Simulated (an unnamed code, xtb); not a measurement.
## Isomers of C4H4FOP in order of energy

5 gas-phase structures of C4H4FOP, from a drawn sample of its isomers (lower ones may exist). Each was relaxed with GFN2-xTB:

A. `CC1=COC(F)=P1`, a singlet
B. `CC1=CP=C(F)O1`, a singlet
C. `CC1=C(F)OC=P1`, a singlet
D. `CC1=PC=C(F)O1`, a singlet
E. `CC1=C(F)P=CO1`, a singlet

Question: Estimate their order in r2SCAN-D4/def2-SVP//GFN2-xTB energy at these geometries, lowest first.

Answer: Calculated order at r2SCAN-D4/def2-SVP//GFN2-xTB: B (0.0), D (0.8), C (2.4), A (2.9), E (5.5) kcal/mol. Less than 1 kcal/mol parts B and D; C and A, so the order within those pairs means little.

Energies above the lowest of each column, in kcal/mol; the last columns are at r2SCAN-D4/def2-SVP geometries:

```tsv
structure	GFN2-xTB	HF/STO-3G	r2SCAN-D4/def2-SVP//GFN2-xTB	r2SCAN-D4/def2-SVP	CCSD(T)/def2-SVP + ΔMP2/def2-TZVPP
B	0.0	0.0	0.0	0.6	0.2
D	0.4	4.5	0.8	0.0	0.0
C	1.6	6.4	2.4	3.3	3.2
A	2.0	3.2	2.9	3.7	3.4
E	1.7	6.8	5.5	6.6	5.9
```

CCSD(T)/def2-SVP + ΔMP2/def2-TZVPP has B and D within 1 kcal/mol of each other at the bottom, and every level picks one of them. CCSD(T)/def2-SVP + ΔMP2/def2-TZVPP orders those it was run on as D (0.0), B (0.2), C (3.2), A (3.4), E (5.9) kcal/mol. Less than 1 kcal/mol parts D and B; C and A, so the order within those pairs means little. ΔMP2 is the change of the MP2 energy from the smaller to the larger basis.

Over these structures GFN2-xTB departs from r2SCAN-D4/def2-SVP//GFN2-xTB by 1.1 kcal/mol on average once a common shift is removed. The r2SCAN-D4/def2-SVP//GFN2-xTB energy: about 3 s on a shared host (unnamed code, xtb 6.7.1).

Hardware used for the timed runs behind this: 2 threads of Arm Neoverse V1. The machines were shared, and the unnamed code was a development build.
